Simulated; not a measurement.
Reactions of C2H13GaSi3, SMILES `[SiH3]CC[SiH2][SiH2][GaH2]`.

Calculated with an electronic-structure code (gas phase, PBE0-D4/def2-TZVP geometries, no zero-point term in ΔE). CCSD(T)/CBS is the MP2 limit (def2-TZVPP, def2-QZVPP) plus CCSD(T) − MP2 in def2-TZVPP, frozen cores. This one scheme is used for every species. Double bonds are as drawn, so ΔE can hold a change between cis and trans. For As, Br, Ga outer-core shells are correlated without core-valence functions, which leaves a few kJ/mol of doubt a bond. Scalar relativity is left out up to krypton. One conformer a species, not always the lowest. Close contacts that the SMILES don't draw, and that count in the energies: H···Ga 2.03 Å in `[SiH3]CC[SiH2][SiH2][GaH2]`.

Task: Order these by ΔE at CCSD(T)/CBS, lowest first. (An estimate is asked.)
A. `[SiH3]CC[SiH2][SiH2][GaH2]` + `C#CF` → `F[SiH2]CC[SiH3]` + `C#C[SiH2][GaH2]`
B. `[SiH3]CC[SiH2][SiH2][GaH2]` + HBr → `[SiH3]CCBr` + `[SiH3][SiH2][GaH2]`
C. `[SiH3]CC[SiH2][SiH2][GaH2]` + H–F → `F[SiH2]CC[SiH3]` + `[SiH3][GaH2]`
D. `[SiH3]CC[SiH2][SiH2][GaH2]` + `B/C=C/O` → `B/C=C\O[SiH2][GaH2]` + `[SiH3]CC[SiH3]`
E. `[SiH3]CC[SiH2][SiH2][GaH2]` + `O[SiH3]` → `[SiH3][SiH2][GaH2]` + `O[SiH2]CC[SiH3]`
F. `[SiH3]CC[SiH2][SiH2][GaH2]` + F₂ → `F[SiH2][GaH2]` + `F[SiH2]CC[SiH3]`
G. `[SiH3]CC[SiH2][SiH2][GaH2]` + `[AsH3]` → `[SiH3]CC[AsH2]` + `[SiH3][SiH2][GaH2]`
H. `[SiH3]CC[SiH2][SiH2][GaH2]` + `F[CH2][AlH2]` → `[AlH2][SiH2][SiH2][GaH2]` + `FCCC[SiH3]`

Result: F (-763.7 kJ/mol), A (-279.3 kJ/mol), C (-96.4 kJ/mol), D (-17.7 kJ/mol), H (-7.1 kJ/mol), E (+15.9 kJ/mol), G (+42.4 kJ/mol), B (+58.8 kJ/mol).

Largest T1 diagnostic: 0.014, for `[AlH2][SiH2][SiH2][GaH2]`.

Wall times of runs on species here (2 to 19 atoms): PBE0-D4/def2-TZVPP single point (21 runs), 0.15 to 6.5 s each on 2 to 4 threads, plus one NVIDIA H100 GPU for 3 of the runs; PBE0-D4/def2-TZVP vibrational analysis (16 runs), 1.2 s to 3.9 min each on 2 to 4 threads, plus one NVIDIA H100 GPU for 2 of the runs. They ran on various AMD EPYC, Arm Neoverse and Intel Xeon processors (where recorded). Some hosts and some GPUs were shared with other jobs. The program was a development build.
